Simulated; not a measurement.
Input (wB97X-V/def2-TZVPD):

Input:
```yaml
crystal:
  periodic: [false, false, false]
  atoms:
    - {symbol: Si, position_ang: [-0.00000000, -0.00000000, -0.10099473]}
    - {symbol: H, position_ang: [0.00000000, 0.00000000, 1.41392619]}
basis:
  gaussian:
    orbitals: def2-TZVPD
hamiltonian:
  xc: {name: wB97X-V}
total_charge: 1
output: {forces: true}
```

Output:

```
WARN dft: RAYON_NUM_THREADS=1 ignored (pool sized by the plan → 1); use --threads N
Functional definition: wB97X-V
integrals: 0.01 GiB planned
335 factors; their error is unknown
integrals: 0.04 GiB planned
106 factors; integrals over basis functions are off by at most 1.3e-4 eV
mean field: 0.13 GiB planned
mean field evaluation 1: about -7881.3579 eV, gradient 9.3e0 eV
mean field evaluation 2: about -7881.6859 eV, gradient 1.7e0 eV
mean field evaluation 4: about -7881.6961 eV, gradient 5.8e-2 eV
mean field evaluation 8: about -7881.6988 eV, gradient 5.5e-4 eV
mean field -7881.69881968 eV, -289.6470892159 hartree, gradient 4.7e-5 eV, S^2 0.000000; 0 other end points of the search recorded, 0 dependent functions left out
the calculation of the forces begins
reference -7881.69881838 eV, -289.6470891681 hartree; 7, 7 occupied and 45, 45 virtual orbitals, 335 factors
Total energy: -7881.69881838 eV, -289.6470891681 hartree
Atom 0 at    -0.000000    -0.000000    -0.100995 Å, force     0.000000    -0.000000     0.065905 eV/Å
Atom 1 at     0.000000     0.000000     1.413926 Å, force    -0.000000     0.000000    -0.065905 eV/Å
Dipole moment:     0.000000    -0.000000     0.056051 e Å
```
